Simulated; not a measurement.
One change: `O[SiH2][O][AlH2]` becomes `O[SiH2]OCF`.

PBE0-D4/def2-TZVP geometries, multiplicity 1. Each molecule was computed in one conformer, which needn't be the lowest.

```tsv
property	`O[SiH2][O][AlH2]`
LUMO energy (ωB97M-V/def2-TZVPP) / eV	0.40
LUMO energy (PBE0/def2-TZVPP) / eV	-1.18
HOMO energy (PBE0/def2-TZVPP) / eV	-8.32
LUMO energy (B3LYP/def2-TZVPP) / eV	-1.41
HOMO–LUMO gap (ωB97M-V/def2-TZVPP) / eV	10.97
size of the dipole moment (PBE/def2-TZVPP) / D	1.37
```

**Question.** Give the same properties after the change, and the shifts. (An estimate is asked.)

**Answer.** Computed: 
```tsv
property	`O[SiH2]OCF`	shift
LUMO energy (ωB97M-V/def2-TZVPP) / eV	1.86	1.46
LUMO energy (PBE0/def2-TZVPP) / eV	0.31	1.49
HOMO energy (PBE0/def2-TZVPP) / eV	-8.89	-0.57
LUMO energy (B3LYP/def2-TZVPP) / eV	-0.02	1.39
HOMO–LUMO gap (ωB97M-V/def2-TZVPP) / eV	13.12	2.15
size of the dipole moment (PBE/def2-TZVPP) / D	2.37	1.00
```

With PBE0 the HOMO falls by 0.57 eV and the LUMO rises by 1.49 eV, so the gap widens by about 2.06 eV. PBE moves the HOMO by -0.29 eV and ωB97M-V by -0.69 eV. Dipoles are sizes alone; their direction can turn.

B3LYP here is the variant with VWN-RPA as its local correlation; programs differ in this.

Positive LUMOs are unbound, so they and the gaps depend on the basis.

Wall times of runs on species here (9 to 10 atoms): PBE0-D4/def2-TZVPP single point (2 runs), 3.5 to 3.9 s each on 2 to 4 threads; PBE0-D4/def2-TZVP vibrational analysis, 2.1 min on 2 threads. They ran on Arm Neoverse N1 or Arm Neoverse V1. The hosts were shared with other jobs. The program was a development build.
